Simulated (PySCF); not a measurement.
Input for PySCF:
```python
from pyscf import gto, scf, dft

mol = gto.M(
    atom='''
Si    1.543794   -0.434223    0.395011
O    -0.037105   -0.099175    0.235995
Si   -1.435658    0.415210   -0.393045
H     1.907439   -1.404017   -0.628423
H     2.276460    0.823697    0.364532
H    -1.243224    1.789971   -0.853745
H    -1.766848   -0.474389   -1.504866
H    -2.390882    0.324322    0.707005
''',
    basis='6-31g',
    charge=0,
    spin=1,
    verbose=4,
)

mf = dft.UKS(mol)
mf.xc = 'b3lyp'
mf.kernel()
```

Estimate the Mulliken (on the basis functions themselves) charges in atom order that B3LYP/6-31G (PySCF) returns for this input.

Si1 0.71, O2 -0.97, Si3 0.88, H4 -0.13, H5 -0.12, H6 -0.13, H7 -0.13, H8 -0.12

Estimate the number of basis functions that B3LYP/6-31G returns for this input.

45

What is the computed nuclear repulsion energy (B3LYP/6-31G)?

150.7322 Eh

Predict the dipole moment from B3LYP/6-31G.

0.84 D

These values belong to the state on which the SCF converged, which isn't shown to be the lowest.
